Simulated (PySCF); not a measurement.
Pt (SMILES [Pt]), triplet (core potentials on Pt). Base run: R2SCAN/def2-SV(P) run with PySCF.

Here is a job for PySCF.
```python
from pyscf import gto, scf, dft

mol = gto.M(
    atom='''
Pt    0.000000    0.000000    0.000000
''',
    basis='def2-sv(p)',
    ecp={'Pt': 'def2-sv(p)'},
    charge=0,
    spin=2,
    verbose=4,
)

mf = dft.UKS(mol)
mf.xc = 'r2scan'
mf.kernel()
```

Variants of this job, named by their change:

```
change                                                           ΔE vs base (kcal/mol)   <S^2>  SCF cycles        outcome
---------------------------------------------------------------  ---------------------  ------  ----------  -------------
base                                                                             0.000   2.002          28      converged
charge = -1; multiplicity = 2                                                   -42.64   0.752          29      converged
charge = 1; multiplicity = 4                                                     222.7   3.750          32      converged
charge = 0; multiplicity = 7; reference = restricted open-shell                      -       -          50  not converged
charge = 1; multiplicity = 2; reference = restricted open-shell                      -       -          50  not converged
reference = restricted open-shell                                                    -       -          50  not converged
charge = 1; multiplicity = 2                                                     212.4   1.149          15      converged
charge = 2; multiplicity = 3                                                     646.2   2.000          26      converged
charge = 0; multiplicity = 5; reference = restricted open-shell                      -       -          50  not converged
charge = 2; multiplicity = 3; reference = restricted open-shell                  646.3   2.000          25      converged
charge = 0; multiplicity = 1                                                         -       -          50  not converged
charge = 0; multiplicity = 5                                                     115.3   6.001          48      converged
charge = 1; multiplicity = 4; reference = restricted open-shell                  222.8   3.750          49      converged
charge = 0; multiplicity = 7                                                     308.0  12.001          19      converged
```

Open shells are given as the SCF converged; they aren't shown to be the lowest states, and a large step between rows can be another state.

All states are at the same geometry, so the differences are vertical. Another spin state of an ion may lie lower. Anions depend strongly on diffuse functions, and one that lies above the neutral species isn't bound at this level. A row whose <S^2> is well above S(S+1) is a mixture of spin states.
